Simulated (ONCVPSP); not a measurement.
# PBE ONCV dataset for U, scalar-relativistic all-electron reference.

ONCVPSP 4.0.1 input, shortened (lines: element, Z, core and valence counts, functional; n l f; lmax; l rc ep ncon nbas qcut; lloc lpopt rc5 dvloc0; l nproj debl; icmod fcfact rcfact), PBE, scalar-relativistic:

```
  U 92.00   13    4        4      upf
    1    0    2.00
    2    0    2.00
    2    1    6.00
    3    0    2.00
    3    1    6.00
    3    2   10.00
    4    0    2.00
    4    1    6.00
    4    2   10.00
    4    3   14.00
    5    0    2.00
    5    1    6.00
    5    2   10.00
    5    3    4.00
    6    0    2.00
    6    1    6.00
    7    0    2.00
    3
    0    2.50    0.00    4    7    5.70
    1    3.15    0.00    3    8    3.70
    2    3.35    0.26    4    8    2.80
    3    1.20    0.00    3    8    9.80
    4    3    0.95    0.00
    0    2    1.30
    1    1    2.00
    2    2    1.70
    3    2    1.70
    2    0.35    0.70
```

In the d channel the program set the typed energies aside and used 0.050, 1.750 Ha.

All-electron outer shells of the reference configuration (PBE, scalar-relativistic, ld1.x):

```csv
shell,level (eV),outermost node (bohr),outermost maximum (bohr)
6s,-45.35,0.78,1.35
6p,-21.32,0.89,1.63
7s,-3.82,1.77,3.59
5f,-0.81,0.44,1.08
```

**Question.** Estimate the cutoffs (Ha) at which the residual kinetic energy of the hardest occupied pseudo-wave falls to 1 and 0.1 mHa per electron.

**Answer.** 48 Ha and 187 Ha.

**Question.** What does a ghost test show?

**Answer.** Ghosts flagged at negative energy: s at -296.2 eV, p at -148.0 eV, d at -417.2 eV; no localised positive-energy state flagged. A true bound ghost makes a file unfit for plane-wave use.

**Question.** Which valence shell sets the plane-wave cutoff?

**Answer.** 5f: 48 Ha for 1 mHa per electron, against 10 Ha for 6s.

4 of 4 tests not solved or not reliable.

Timing: the ONCVPSP run behind this needed 4.5 s of wall time on one thread (processor not recorded).
